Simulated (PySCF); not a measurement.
Compound: 3-fluoropyridine, C5H4FN.
Numbering: `[F:1][c:2]1[cH:3][cH:4][cH:5][n:6][cH:7]1` (hydrogens: H8 on C3; H9 on C4; H10 on C5; H11 on C7)

The same species was optimised twice, with GFN2-xTB and with PBE0-D3(BJ)/def2-SVP (PySCF), and the same property calculations (PySCF, gas phase) were run on both structures.

| coordinate | GFN2-xTB | PBE0-D3(BJ)/def2-SVP | change |
| --- | --- | --- | --- |
| F1–C2 (Å) | 1.346 | 1.328 | -0.018 |
| C5–N6 (Å) | 1.322 | 1.331 | +0.009 |
| N6–C7 (Å) | 1.320 | 1.327 | +0.007 |
| C4–C5 (Å) | 1.388 | 1.395 | +0.007 |
| C3–C4 (Å) | 1.385 | 1.392 | +0.007 |
| C2–C7 (Å) | 1.387 | 1.393 | +0.006 |
| C2–C3 (Å) | 1.385 | 1.387 | +0.002 |
| F1–C2–C3 (°) | 119.8 | 120.3 | +0.5 |
| C4–C5–N6 (°) | 123.5 | 123.1 | -0.4 |
| C2–C7–N6 (°) | 121.8 | 122.1 | +0.3 |
| F1–C2–C7 (°) | 119.9 | 119.6 | -0.3 |
| C3–C4–C5 (°) | 118.5 | 118.8 | +0.3 |
| C5–N6–C7 (°) | 118.7 | 118.5 | -0.2 |
| C3–C2–C7 (°) | 120.3 | 120.2 | -0.1 |
| C2–C3–C4 (°) | 117.3 | 117.3 | 0.0 |

Rotational constants: A = 5913, B = 2649, C = 1829 MHz (GFN2-xTB) against A = 5870, B = 2645, C = 1823 MHz (PBE0-D3(BJ)/def2-SVP). Point groups within 0.08 Å: Cs and Cs.

On the GFN2-xTB structure: HOMO (eV) -7.72 [PBE0/pcSseg-1]; LUMO (eV) -1.10 [PBE0/pcSseg-1]; dipole (D) 2.05 [PBE0/pcSseg-1]; GIAO shielding of F1 (ppm) 301.8 [PBE0/pcSseg-1]; GIAO shielding of C2 (ppm) 17.6 [PBE0/pcSseg-1]; GIAO shielding of C3 (ppm) 58.3 [PBE0/pcSseg-1]; GIAO shielding of C4 (ppm) 57.6 [PBE0/pcSseg-1]; GIAO shielding of C5 (ppm) 35.8 [PBE0/pcSseg-1]; GIAO shielding of N6 (ppm) -101.5 [PBE0/pcSseg-1]; GIAO shielding of C7 (ppm) 42.4 [PBE0/pcSseg-1].

Question: What do these properties become on the PBE0-D3(BJ)/def2-SVP structure?

Answer: 
```
                                    property          level  on GFN2-xTB  on PBE0-D3(BJ)/def2-SVP  change
                                   HOMO (eV)  PBE0/pcSseg-1        -7.72                    -7.67   +0.05
                                   LUMO (eV)  PBE0/pcSseg-1        -1.10                    -1.12   -0.02
                                  dipole (D)  PBE0/pcSseg-1         2.05                     2.05    0.00
energy, GFN2-xTB geometry as zero (kcal/mol)  PBE0/pcSseg-1          0.0                     -0.2    -0.2
                  GIAO shielding of F1 (ppm)  PBE0/pcSseg-1        301.8                    303.5    +1.7
                  GIAO shielding of C2 (ppm)  PBE0/pcSseg-1         17.6                     18.1    +0.5
                  GIAO shielding of C3 (ppm)  PBE0/pcSseg-1         58.3                     57.4    -0.9
                  GIAO shielding of C4 (ppm)  PBE0/pcSseg-1         57.6                     55.3    -2.3
                  GIAO shielding of C5 (ppm)  PBE0/pcSseg-1         35.8                     33.7    -2.1
                  GIAO shielding of N6 (ppm)  PBE0/pcSseg-1       -101.5                   -106.2    -4.7
                  GIAO shielding of C7 (ppm)  PBE0/pcSseg-1         42.4                     40.2    -2.2
```

The heavy atoms differ by 0.008 Å rms after alignment. Among bonds between heavy atoms F1–C2 changes most (-0.018 Å). Changes are differences of the printed values. Neither structure is proved a minimum here.

Wall-clock times with 11 atoms in the input: PBE0/pcSseg-1 NMR shielding (2 runs), 14 to 16 s each; PBE0-D3(BJ)/def2-SVP geometry optimisation, 59 s. They ran on one thread (processor not recorded). This isn't a like-for-like benchmark.
